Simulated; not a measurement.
Species: K14+. Configuration: [He] 2s1.75 2p1 3p0.25 (fractional occupations, a model configuration).

All-electron calculation, scalar-relativistic Kohn-Sham, PBEsol, spin-unpolarised, spherical densities, finite nucleus; Fermi nuclear charge, rms radius 3.4349 fm. Program: a radial shooting solver on a logarithmic mesh with Libxc functionals.

Energy parts (eV):
part                      energy
total                 -12251.242
kinetic                12351.874
electron-nucleus      -25703.592
Hartree                 1539.456
exchange-correlation    -438.980

Orbitals (lengths in bohr, moments of r in powers of bohr; <r^-3> diverges for s and p1/2; r(90%) holds 90 % of the orbital's charge):
orbital  occ.  eigenvalue (eV)  r(90%)      <r>  <r^-3>
1s          2        -4200.637   0.144  0.08061       -
2s       1.75        -873.5399   0.530   0.3464       -
2p          1        -826.0227   0.484   0.2999   209.6
3p       0.25        -339.4688    1.17   0.7943   54.68

The highest occupied level is 3p at -339.47 eV. The density falls to 0.001 e/bohr^3 at r = 1.47 bohr. The electron density at the nucleus is 5236 e/bohr^3 (large components only).

Time and hardware: the run behind this took 0.04 s of wall time on one thread of Arm Neoverse V2. The host was shared with other jobs.
